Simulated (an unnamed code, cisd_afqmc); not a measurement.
System: GaOH₅, charge 0, singlet. GaOH5 (SMILES O.[GaH3]).
B3LYP-D3(BJ)/def2-TZVP minimum from the unnamed code:
```xyz
7

Ga    -0.4547     0.2251    -0.0650
H     -0.4209     0.8717     1.3770
H      0.0664     1.0887    -1.2820
H     -1.3924    -1.0052    -0.3372
O      1.4846    -0.8460     0.2030
H      1.8434    -0.6441     1.0760
H      2.1220    -0.5200    -0.4443
```

Total energies in cc-pVDZ, 14 correlated electrons, 15 frozen orbitals. Open shells are spin-unrestricted; no spin-orbit coupling. Cores are frozen in correlated methods (noble-gas shells, and filled d and f shells in the p block). No relativity. AFQMC is phaseless with a CISD trial state; ± is one standard error, without the phaseless bias. Outlying blocks are dropped, and bars are widened where a walk drifts. Over all cases where full CI ran beside it in this data, AFQMC minus full CI had a median of +0.1 mEh and passed +0.4 mEh in a tenth of the cases.

```
method         program          energy (Eh)  minus CCSDT(Q) (mEh)
----------  ----------  -------------------  --------------------
HF             unnamed          -2000.97835                322.52
MP2            unnamed          -2001.26355                 37.31
CCSD           unnamed          -2001.29462                  6.25
CCSD(T)        unnamed          -2001.29976                  1.11
CCSDT(Q)       unnamed          -2001.30087                  0.00
AFQMC/CISD  cisd_afqmc  -2001.3014 ± 0.0004            -0.5 ± 0.4
```

Rough core times of the unnamed code's runs on a shared machine: CCSD(T) under 20 s, CCSDT(Q) 40 s.
